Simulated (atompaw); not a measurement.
Building the PAW (atompaw) potential for No (PBE, scalar-relativistic).

The input file (atompaw 4.2.0.5):

```
No 102
GGA-PBE scalarrelativistic loggrid 2001 logderivrange -7 5 301
7 7 5 5 0 0
7 1 0
0 0 0
c
c
c
c
c
v
v
c
c
c
c
v
v
c
c
c
c
v
3
2.80 2.55 2.80 2.45
n
n
y
0.2
y
2
n
y
1.55
n
custom rrkj vanderbiltortho gaussian
4 0 troulliermartins
2.25
2.80
1.75
2.80
2.80
2.80
1.20
1.20
PWSCFOUT
UPFDX 0.0125d0 UPFXMIN -7.d0 UPFZMESH 102.d0
END
```

Command:

```bash
atompaw < No.input > No.log
```

Output (summary file):

```
[... start of the log left out ...]
         rc =    2.8178291629917136
        irc =         1522
   rc_shape =    2.5552953663175311
    rc_vloc =    2.8178291629917136
    rc_core =    2.4504064280102940
   Vloc: Norm-conserving Troullier-Martins with l= 4;e=   0.0000E+00
   Projector type: RRKJ pseudization + Vanderbilt ortho.
   Gaussian compensation charge shape with gausstol =   1.0000E-04

 Number of basis functions     8
 No.   n  nodes  l      Energy         Cp coeff         Occ
  1    6    5    0   -0.4704421E+01 -0.8433035E+01  0.2000000E+01
  2    7    6    0   -0.3033943E+00  0.9623041E+01  0.2000000E+01
  3    6    4    1   -0.1881790E+01  0.3472944E+02  0.6000000E+01
  4    7    5    1   -0.5792937E-01  0.3142753E+02  0.0000000E+00
  5  999    3    2    0.2000000E+00 -0.1749450E+01  0.0000000E+00
  6  999    4    2    0.2000000E+01 -0.2434504E+00  0.0000000E+00
  7    5    1    3   -0.4247304E+00  0.4469570E+03  0.1400000E+02
  8  999    2    3    0.1550000E+01  0.2491730E+04  0.0000000E+00

 Eigenvalues of overlap operator (in the basis of projectors):
    1       -5.80335240E+05
    2        7.23248753E-02
    3        4.22241722E-01
    4        1.55855161E+00
    5        2.19146598E+00
    6        5.36303327E+00
    7        7.76484622E+01
    8        2.19710049E+09

The overlap operator has at least one negative eigenvalue!
It might be not positive definite...
Program is stopping.
This probably means that your projectors are too similar
or that your PAW basis is incomplete.
Advice: try to change your input parameters (f.i. : reference energies).
```

The run stopped because the overlap operator built from these waves and projectors is not positive definite.

The run took about 14 s on one core of a shared server CPU.
